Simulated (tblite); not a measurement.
C4H7FNSi (doublet state).
Atom-mapped SMILES: `[CH2:1][Si@H:2]([F:3])[CH2:4][CH2:5][C:6]#[N:7]` (hydrogens: H8, H9 on C1; H10 on Si2; H11, H12 on C4; H13, H14 on C5)
Bond orders are those of one Lewis drawing.

Computed with GFN2-xTB (tblite), gas phase: L-BFGS steps from a force-field or distance-geometry start until the largest atomic force falls under 0.01 eV/Å.

At the end of the run (lengths in Å): Si2–F3 1.619, Si2–C4 1.915, C1–H8 1.076, C4–H11 1.092, Si2–H10 1.463, C1–H9 1.075, C1–Si2 1.835, C1–Si2–C4 113.3°, Si2–C4–C5 113.5°, F3–Si2–C4 104.9°, C1–Si2–F3 108.2°, C1–Si2–C4–C5 -77°, Si2–C4–C5–C6 62°, H10–Si2–C4–C5 55°, H11–C4–Si2–C1 162°.

**Question.** These geometries were met on the way; a selection of coordinates is given. Order them by energy above the end point, lowest first.
A. Si2–F3 1.616, Si2–C4 1.902, C1–H8 1.078, C4–H11 1.103, Si2–H10 1.443, C1–H9 1.076, C1–Si2 1.813, C1–Si2–C4 105.1°, Si2–C4–C5 107.9°, F3–Si2–C4 107.3°, C1–Si2–F3 110.6°, C1–Si2–C4–C5 -124°, Si2–C4–C5–C6 59°, H10–Si2–C4–C5 2°, H11–C4–Si2–C1 116°
B. Si2–F3 1.595, Si2–C4 1.965, C1–H8 1.048, C4–H11 1.053, Si2–H10 1.428, C1–H9 1.068, C1–Si2 1.827, C1–Si2–C4 106.6°, Si2–C4–C5 106.2°, F3–Si2–C4 106.5°, C1–Si2–F3 112.9°, C1–Si2–C4–C5 -121°, Si2–C4–C5–C6 59°, H10–Si2–C4–C5 1°, H11–C4–Si2–C1 120°
C. Si2–F3 1.621, Si2–C4 1.924, C1–H8 1.072, C4–H11 1.085, Si2–H10 1.473, C1–H9 1.075, C1–Si2 1.835, C1–Si2–C4 103.6°, Si2–C4–C5 108.2°, F3–Si2–C4 106.8°, C1–Si2–F3 109.0°, C1–Si2–C4–C5 -127°, Si2–C4–C5–C6 58°, H10–Si2–C4–C5 5°, H11–C4–Si2–C1 111°
D. Si2–F3 1.618, Si2–C4 1.914, C1–H8 1.074, C4–H11 1.085, Si2–H10 1.455, C1–H9 1.076, C1–Si2 1.836, C1–Si2–C4 106.7°, Si2–C4–C5 112.1°, F3–Si2–C4 108.6°, C1–Si2–F3 111.2°, C1–Si2–C4–C5 -125°, Si2–C4–C5–C6 57°, H10–Si2–C4–C5 7°, H11–C4–Si2–C1 113°
E. Si2–F3 1.703, Si2–C4 1.858, C1–H8 1.121, C4–H11 1.114, Si2–H10 1.500, C1–H9 1.110, C1–Si2 1.869, C1–Si2–C4 111.5°, Si2–C4–C5 106.2°, F3–Si2–C4 111.1°, C1–Si2–F3 111.0°, C1–Si2–C4–C5 -120°, Si2–C4–C5–C6 61°, H10–Si2–C4–C5 0°, H11–C4–Si2–C1 125°

**Answer.** D (0.081 eV), C (0.135 eV), A (0.232 eV), B (0.483 eV), E (0.884 eV).

| step | E above end (eV) | rms distance from the end, all atoms (Å) | largest force (eV/Å) | rms shift of all bonds from the end (Å) |
| --- | --- | --- | --- | --- |
| 16 | 0.081 | 0.680 | 0.170 | 0.003 |
| 9 | 0.135 | 0.693 | 0.379 | 0.005 |
| 5 | 0.232 | 0.698 | 0.913 | 0.010 |
| 2 | 0.483 | 0.703 | 2.086 | 0.026 |
| 0 | 0.884 | 0.712 | 3.074 | 0.039 |

Rows stand in the order of the answer.

Timing: the GFN2-xTB geometry optimisation behind this (14 atoms in its input) took 0.67 s of wall time on one thread of Arm Neoverse V2, with a peak memory of 0.18 GiB. The host was shared with other jobs, which can slow a run.
